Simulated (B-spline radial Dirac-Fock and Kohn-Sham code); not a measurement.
## Kohn-Sham estimates against Dirac-Fock for the levels of Lr⁴⁶⁺

System: lawrencium as Lr⁴⁶⁺, [Kr] 4d10 4f11.

The density-functional columns are spherical, spin-unpolarised Dirac-Kohn-Sham results without Breit or QED terms: −ε is minus the orbital energy of the initial state and ΔSCF the difference of two total energies. The reference in the last column comes from ΔSCF Dirac-Fock with Breit, self-energy and vacuum polarisation, finite nucleus, configuration average. All numbers are from a radial B-spline solver, in eV; a selection of levels is shown. The Kohn-Sham columns are given as differences from the reference. For the 1s level of heavy atoms much of the gap between ΔSCF and the reference is the Breit and QED part, -1103.6 eV here; for other levels the error of the functional can be larger.

```tsv
level	LDA −ε − DF	LDA ΔSCF − DF	Dirac-Fock
K	+152.0	+1118.5	154907.2
L1	-203.6	+6.2	32014.0
L2	-102.7	+170.3	31030.3
L3	-181.1	+19.1	24278.5
M1	-147.7	-69.2	9808.2
M2	-116.2	-31.8	9360.2
M3	-121.8	-49.8	7734.8
M4	-96.2	-12.5	7055.5
M5	-100.9	-21.0	6753.1
N1	-84.7	-42.8	3942.1
N2	-71.4	-28.8	3732.4
N3	-71.3	-33.1	3255.4
N4	-54.0	-14.7	2930.1
N5	-54.4	-16.2	2844.3
N6,7	-40.4	+0.7	2419.8
```

Values without a named source are computed, but for edge energies of neutral atoms, which are taken from tables.
